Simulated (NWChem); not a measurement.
|  | SMILES | formula | geometry optimised at |
|---|---|---|---|
| A | O=C/N=C/C=C | C4H5NO | PBE0/def2-SVP |
| B | F[Si](Cl)(S)F | SiHSClF2 | PBE-D3(BJ)/def2-SVP |
| C | [NH2][Zr]([OH])=[NH] | ZrN2H4O | PBE0/def2-SVP |
| D | CCOBO | C2H7BO2 | PBE0/def2-SVP |

### Question
Rank by dipole moment, lowest first, as NWChem gives it at PBE/def2-SVP; def2 core potentials past Kr. Flexible species stand in one conformer each, which need not be the lowest.

### Answer
D (1.42 D), B (1.70 D), C (2.00 D), A (3.16 D)
